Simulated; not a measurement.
At III, 83 electrons, occupied as [Hg] 6p3.

Method: scalar-relativistic Kohn-Sham, PBE, spin-unpolarised, spherical densities, finite nucleus; Fermi nuclear charge, rms radius 5.5391 fm; computed with a radial shooting solver on a logarithmic mesh with Libxc functionals.

Energy parts (hartree):
part                       energy
total                 -22858.8643
kinetic                26096.2485
electron-nucleus      -57203.6879
Hartree                 8659.0063
exchange-correlation    -410.4313

Orbitals (lengths in bohr, moments of r in powers of bohr):
| orbital | occ. | eigenvalue (hartree) | <r^4> | <r> | <r^2> |
|---|---|---|---|---|---|
| 1s | 2 | -3523.397 | 2.954e-07 | 0.01529 | 0.0003253 |
| 2s | 2 | -639.4023 | 0.00004198 | 0.06431 | 0.004911 |
| 2p | 6 | -544.1570 | 0.00003569 | 0.05883 | 0.004236 |
| 3s | 2 | -156.5483 | 0.001496 | 0.1659 | 0.03151 |
| 3p | 6 | -129.5108 | 0.001698 | 0.1685 | 0.03294 |
| 3d | 10 | -103.1322 | 0.001304 | 0.1528 | 0.02731 |
| 4s | 2 | -37.41015 | 0.03184 | 0.3633 | 0.1489 |
| 4p | 6 | -28.55101 | 0.04308 | 0.3884 | 0.1713 |
| 4d | 10 | -18.66756 | 0.05653 | 0.4064 | 0.1903 |
| 4f | 14 | -7.85552 | 0.08083 | 0.4177 | 0.2071 |
| 5s | 2 | -7.55213 | 0.6891 | 0.7887 | 0.6960 |
| 5p | 6 | -4.99727 | 1.184 | 0.8946 | 0.9002 |
| 5d | 10 | -2.15584 | 3.282 | 1.118 | 1.431 |
| 6s | 2 | -1.36753 | 23.09 | 1.885 | 3.977 |
| 6p | 3 | -0.84805 | 58.22 | 2.355 | 6.235 |

The highest occupied level is 6p at -23.077 eV. The electron density at the nucleus is 3.807e+06 e/bohr^3 (large components only).

Time and hardware: the run behind this needed 0.13 s on one thread (processor not recorded).
